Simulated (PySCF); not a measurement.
## Working out the ionisation energy of Am

Am [Rn] 5f7 7s2 (8S) → Am⁺ [Rn] 5f7 7s1 (9S). All numbers are calculated (PySCF 2.14, the spin-free X2C one-electron Hamiltonian (Gaussian nucleus), in cc-pVDZ-X2C (9s8p6d4f1g, 100 functions)). Frozen: [Kr] 4d10 4f14. Energies in hartree (1 hartree = 27.21139 eV):

| part | Am (lower) | Am⁺ (upper) |
| --- | --- | --- |
| UHF | -30384.872030 | -30384.696137 |
| MP2 opposite-spin | -0.551871 | -0.520399 |
| MP2 same-spin | -0.407004 | -0.399788 |

Q: What does Hartree-Fock give?

A: (-30384.696137) − (-30384.872030) = 0.175893 hartree = 4.786 eV.

Q: What do MP2 and SCS-MP2 (6/5 opposite-spin, 1/3 same-spin) give?

A: The opposite-spin parts differ by 0.856 eV and the same-spin parts by 0.196 eV. MP2: 4.786 + (0.856) + (0.196) = 5.838 eV. SCS-MP2: 4.786 + 1.2 × (0.856) + (0.196)/3 = 5.879 eV.

Measured between the centres of the two terms (NIST): 5.974 eV, so MP2 (valence and next inner shell) is off by -0.136 eV.

A double-zeta basis recovers only part of the correlation energy.

What remains against the reference includes basis incompleteness, the frozen core and correlation beyond second order.
